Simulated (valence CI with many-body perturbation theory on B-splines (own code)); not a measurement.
## Md²⁰⁺: electric-dipole lines

Computed by configuration interaction combined with many-body perturbation theory (CI+MBPT): three valence electrons over a frozen Dirac-Fock core [Xe] 4f14 5d10, radial functions for each j: 8 s, 8 p, 9 d, 9 f, 6 g, 3 h, 2 i, with the one-electron correlation potential Σ1, the two-electron term Σ2, the three-electron term Σ3, Breit, model QED; selected CI, second order for the rest, scaled by the run's own slope (own B-spline code, finite nucleus).

No measured spectrum was set against this ion. As an estimate, terms of the open shell hold to a few per cent of their energy, and close levels can change places; configurations with another count of f electrons can be misplaced by thousands of cm⁻¹. Core correlation moves these levels by up to 11000 cm⁻¹, and in measured spectra 5 to 20 % of such shifts remained as error; rates that hang on mixing are uncertain with them.

Lines 51 to 100 of 223 in falling wavelength, among levels below 47.590 eV, chosen from the strongest by gf and those to the six lowest levels. Wavelengths and rates use the calculated energies, so an error of 4000 cm⁻¹ moves a line at 70.47 nm by 2.8 % and its rate by three times that or more. Electric multipoles are in the length gauge, E1 and E2 with the static RPA response of the core. Weak lines are less certain than strong ones. Lines between different terms over intervals too small for the method are left out, as are lines whose strength nearly cancels. The highest levels of a list are the least certain.

Levels are named by their leading jj configuration (3d3/2^4 stands for four electrons in 3d with j = 3/2), which in mixed levels can hold well under half, so a name can repeat and another be missing. Letters in brackets count levels of one name in rising energy.

```
λ vac (nm)                       Upper                        Lower   A (s⁻¹)  S (a.u.) with core polarisation  S without
     70.47   (5f5/2 5f7/2^2) J=3/2 [a]           (5f7/2^2 6s) J=5/2  6.54e+06                         4.52e-03   6.65e-03
     69.70          (5f5/2^2 6s) J=3/2           (5f5/2 6s^2) J=5/2  2.50e+06                         1.67e-03   2.51e-03
     69.48  (5f5/2 5f7/2 6s) J=9/2 [b]           (5f7/2 6s^2) J=7/2  8.71e+05                         1.44e-03   2.16e-03
     68.84  (5f5/2^2 5f7/2) J=11/2 [a]   (5f5/2 5f7/2 6s) J=9/2 [a]  3.92e+05                         7.58e-04   1.12e-03
     68.55  (5f5/2 5f7/2 6s) J=5/2 [a]           (5f7/2 6s^2) J=7/2  8.31e+04                         7.93e-05   1.20e-04
     68.46       (5f5/2^2 5f7/2) J=9/2   (5f5/2 5f7/2 6s) J=7/2 [b]  2.31e+06                         3.65e-03   5.44e-03
     68.43   (5f5/2 5f7/2^2) J=9/2 [b]           (5f7/2^2 6s) J=7/2  2.02e+06                         3.20e-03   4.76e-03
     68.04  (5f5/2 5f7/2 6s) J=7/2 [b]           (5f7/2 6s^2) J=7/2  1.97e+06                         2.45e-03   3.63e-03
     68.02      (5f5/2 6s 6p1/2) J=3/2           (6s^2 6p1/2) J=1/2  6.12e+06                         3.80e-03   5.31e-03
     67.93      (5f5/2^2 5f7/2) J=13/2      (5f5/2 5f7/2 6s) J=13/2  2.23e+05                         4.82e-04   7.06e-04
     67.72   (5f5/2 5f7/2^2) J=5/2 [a]           (5f7/2^2 6s) J=5/2  5.37e+06                         4.94e-03   7.30e-03
     67.67             (5f5/2^3) J=9/2           (5f5/2^2 6s) J=9/2  6.84e+05                         1.05e-03   1.55e-03
     67.55   (5f5/2 5f7/2^2) J=3/2 [b]           (5f7/2^2 6s) J=3/2  8.35e+05                         5.08e-04   7.42e-04
     67.45   (5f5/2 5f7/2^2) J=9/2 [a]           (5f7/2^2 6s) J=9/2  1.24e+06                         1.88e-03   2.77e-03
     67.20   (5f5/2^2 5f7/2) J=3/2 [b]   (5f5/2 5f7/2 6s) J=3/2 [b]  7.08e+05                         4.24e-04   6.29e-04
     67.17          (5f5/2^2 6s) J=5/2           (5f5/2 6s^2) J=5/2  1.67e+06                         1.50e-03   2.23e-03
     67.13  (5f5/2 5f7/2^2) J=11/2 [a]          (5f7/2^2 6s) J=11/2  2.64e+06                         4.73e-03   7.01e-03
     67.12  (5f5/2^2 5f7/2) J=11/2 [a]  (5f5/2 5f7/2 6s) J=11/2 [a]  3.57e+05                         6.40e-04   9.46e-04
     67.07       (5f5/2^2 5f7/2) J=9/2   (5f5/2 5f7/2 6s) J=9/2 [b]  2.26e+06                         3.36e-03   4.97e-03
     66.88   (5f5/2^2 5f7/2) J=5/2 [b]   (5f5/2 5f7/2 6s) J=3/2 [b]  1.45e+06                         1.29e-03   1.90e-03
     65.83   (5f5/2^2 5f7/2) J=5/2 [a]   (5f5/2 5f7/2 6s) J=7/2 [b]  1.18e+06                         9.96e-04   1.47e-03
     65.61   (5f5/2^2 5f7/2) J=3/2 [a]   (5f5/2 5f7/2 6s) J=5/2 [a]  2.01e+06                         1.12e-03   1.65e-03
     65.48   (5f5/2 5f7/2^2) J=3/2 [a]       (5f5/2 5f7/2 6s) J=1/2  7.81e+06                         4.33e-03   6.38e-03
     65.20   (5f5/2 5f7/2^2) J=5/2 [b]           (5f7/2^2 6s) J=3/2  1.60e+06                         1.32e-03   1.95e-03
     65.13   (5f5/2^2 5f7/2) J=7/2 [a]   (5f5/2 5f7/2 6s) J=7/2 [b]  6.74e+05                         7.35e-04   1.10e-03
     65.02  (5f5/2^2 5f7/2) J=11/2 [b]  (5f5/2 5f7/2 6s) J=11/2 [b]  7.92e+06                         1.29e-02   1.91e-02
     64.80  (5f5/2 5f7/2^2) J=11/2 [a]          (5f7/2^2 6s) J=13/2  2.76e+06                         4.44e-03   6.55e-03
     64.67   (5f5/2^2 5f7/2) J=7/2 [a]   (5f5/2 5f7/2 6s) J=5/2 [a]  4.09e+06                         4.37e-03   6.50e-03
     64.64             (5f5/2^3) J=9/2           (5f5/2^2 6s) J=7/2  7.11e+05                         9.48e-04   1.39e-03
     64.17  (5f5/2 5f7/2^2) J=13/2 [a]  (5f5/2 5f7/2 6s) J=11/2 [b]  1.16e+06                         2.12e-03   3.15e-03
     64.06   (5f5/2 5f7/2^2) J=9/2 [b]           (5f7/2^2 6s) J=9/2  1.91e+06                         2.47e-03   3.66e-03
     63.92   (5f5/2 5f7/2^2) J=5/2 [a]           (5f7/2^2 6s) J=7/2  5.98e+05                         4.62e-04   6.77e-04
     63.89       (5f5/2^2 5f7/2) J=9/2   (5f5/2 5f7/2 6s) J=7/2 [a]  8.72e+05                         1.12e-03   1.67e-03
     63.88   (5f5/2^2 5f7/2) J=3/2 [b]   (5f5/2 5f7/2 6s) J=5/2 [b]  2.13e+06                         1.10e-03   1.61e-03
     63.86   (5f5/2^2 5f7/2) J=7/2 [a]   (5f5/2 5f7/2 6s) J=9/2 [b]  3.87e+05                         3.98e-04   5.91e-04
     63.76             (5f5/2^3) J=3/2           (5f5/2^2 6s) J=5/2  1.45e+07                         7.40e-03   1.09e-02
     63.76   (5f5/2^2 5f7/2) J=3/2 [b]   (5f5/2 5f7/2 6s) J=3/2 [a]  2.54e+06                         1.30e-03   1.89e-03
     63.60   (5f5/2^2 5f7/2) J=5/2 [b]   (5f5/2 5f7/2 6s) J=5/2 [b]  4.20e+06                         3.20e-03   4.75e-03
     63.48   (5f5/2^2 5f7/2) J=5/2 [b]   (5f5/2 5f7/2 6s) J=3/2 [a]  3.67e+06                         2.78e-03   4.10e-03
     63.37      (5f5/2^2 5f7/2) J=15/2      (5f5/2 5f7/2 6s) J=13/2  1.87e+05                         3.75e-04   5.44e-04
     63.02  (5f5/2 5f7/2 6s) J=5/2 [b]           (5f7/2 6s^2) J=7/2  7.35e+05                         5.45e-04   8.05e-04
     62.85   (5f5/2 5f7/2^2) J=9/2 [c]          (5f7/2^2 6s) J=11/2  6.93e+05                         8.49e-04   1.24e-03
     62.59  (5f5/2 5f7/2^2) J=11/2 [b]          (5f7/2^2 6s) J=11/2  5.26e+05                         7.64e-04   1.10e-03
     61.65             (5f5/2^3) J=3/2           (5f5/2^2 6s) J=3/2  5.01e+06                         2.32e-03   3.41e-03
     61.59   (5f5/2^2 5f7/2) J=5/2 [a]   (5f5/2 5f7/2 6s) J=7/2 [a]  2.67e+06                         1.85e-03   2.73e-03
     61.53   (5f5/2 5f7/2^2) J=7/2 [b]           (5f7/2^2 6s) J=7/2  5.58e+05                         5.13e-04   7.64e-04
     61.31   (5f5/2 5f7/2^2) J=3/2 [a]   (5f5/2 5f7/2 6s) J=3/2 [b]  4.77e+06                         2.17e-03   3.23e-03
     61.29       (5f5/2 5f7/2^2) J=1/2       (5f5/2 5f7/2 6s) J=1/2  2.98e+06                         6.77e-04   1.00e-03
     61.16   (5f5/2 5f7/2^2) J=5/2 [b]           (5f7/2^2 6s) J=5/2  3.41e+06                         2.31e-03   3.42e-03
     61.06  (5f5/2 5f7/2^2) J=13/2 [b]          (5f7/2^2 6s) J=11/2  7.14e+06                         1.12e-02   1.66e-02
```

Time and hardware: the run behind this needed 3 min of wall time on one thread of Intel Xeon at 2.3 GHz. The host was shared with other jobs.
